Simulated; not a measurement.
Cartesian coordinates (Å):
```xyz
8

B     -0.5629    -0.5207    -0.1226
B      0.9513    -1.2118     0.1992
B      0.7880     0.2993     0.1699
B     -0.5414     1.1164    -0.1117
H     -1.5927    -1.0518    -0.3454
H      1.4386    -2.2744     0.2996
H      0.7253     1.5698     0.1611
H     -1.2062     2.0733    -0.2501
```
Charge 0, spin multiplicity 1.

Method: frozen-core CCSD(T)/cc-pVTZ // B3LYP-D3(BJ)/def2-TZVP.

```yaml
HF energy: -100.97885 Ha
MP2 correlation energy: -0.42027 Ha
```

### Question
Estimate the CCSD correlation energy, the (T) correction, the total energy and the T1 diagnostic.

### Answer

| Item | Result |
|---|---|
| CCSD correlation energy | -0.45042 Ha |
| (T) correction | -0.02512 Ha |
| CCSD(T) total energy | -101.45439 Ha |
| T1 diagnostic | 0.015 |
